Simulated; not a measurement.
Reactions of CH4OSe (`OC[SeH]`).

Gas-phase electronic energies from the program, PBE0-D4/def2-TZVP geometries. CBS: MP2 limit from def2 TZ/QZ plus the TZ coupled-cluster correction, frozen cores. This one scheme is used for every species, atoms too. Functionals use def2-TZVPP. B3LYP here is the variant with VWN-RPA as its local correlation; programs differ in this. No spin–orbit coupling; open shells (•) take unrestricted orbitals. Spin–orbit coupling would lower the free atoms: a little for C, O; clearly for Se. Bonds to Ge, Se are less sure, by a few kJ/mol each and by 10 to 20 or more in all where they break to atoms, as the def2 sets lack core-valence functions. Scalar relativity is left out up to krypton. One conformer a species, not always the lowest.

| reaction | PBE-D4 (kJ/mol) | MP2/CBS(def2) (kJ/mol) | B2PLYP (kJ/mol) | B3LYP-D4 (kJ/mol) | CCSD(T)/CBS(def2) (kJ/mol) |
| --- | --- | --- | --- | --- | --- |
| `OC[SeH]` + CH₃NH₂ → `CNC[SeH]` + H₂O | -17 | -33 | -18 | -18 | -27 |
| `OC[SeH]` + `CBN` → `CBNCO` + H₂Se | 3 | 3 | 0 | 0 | -2 |
| `OC[SeH]` + `C=CN=C` → `C=C/N=C\[SeH]` + CH₃OH | -17 | -18 | -11 | -13 | -11 |
| `OC[SeH]` + `[CH3][AlH][OH]` → `[CH3][Al]([OH])[SeH]` + CH₃OH | -152 | -168 | -160 | -157 | -164 |
| `OC[SeH]` + `B[CH2][GeH3]` → `B[CH2][GeH2][SeH]` + CH₃OH | -88 | -102 | -94 | -95 | -97 |
| `OC[SeH]` → C• + 4 H• + O• + Se• | 2378 | 2362 | 2289 | 2314 | 2329 |
| `OC[SeH]` + PH₃ → `P[SeH]` + CH₃OH | -49 | -55 | -51 | -51 | -52 |
| `OC[SeH]` + `N=CS` → `N=CSCO` + H₂Se | -13 | -13 | -10 | -11 | -13 |
| `OC[SeH]` + `N=CO` → `N=COC[SeH]` + H₂O | 20 | 7 | 17 | 17 | 9 |
| `OC[SeH]` → `[CH2]O`• + `[SeH]`• | 282 | 303 | 262 | 260 | 284 |

Largest T1 diagnostic: 0.016, for `[CH2]O`•.

Wall times of runs on species here (2 to 13 atoms): PBE-D4/def2-TZVPP single point (22 runs), 0.25 to 3.1 s each; B3LYP-D4/def2-TZVPP single point (22 runs), 0.25 to 6.5 s each; PBE0-D4/def2-TZVP relaxation (22 runs), 0.8 to 69 s each; PBE0-D4/def2-TZVP vibrational analysis (17 runs), 0.8 s to 3.4 min each. They ran on 2 to 4 threads of various AMD EPYC, Arm Neoverse and Intel Xeon processors (where recorded). Some hosts were shared with other jobs. The program was a development build.
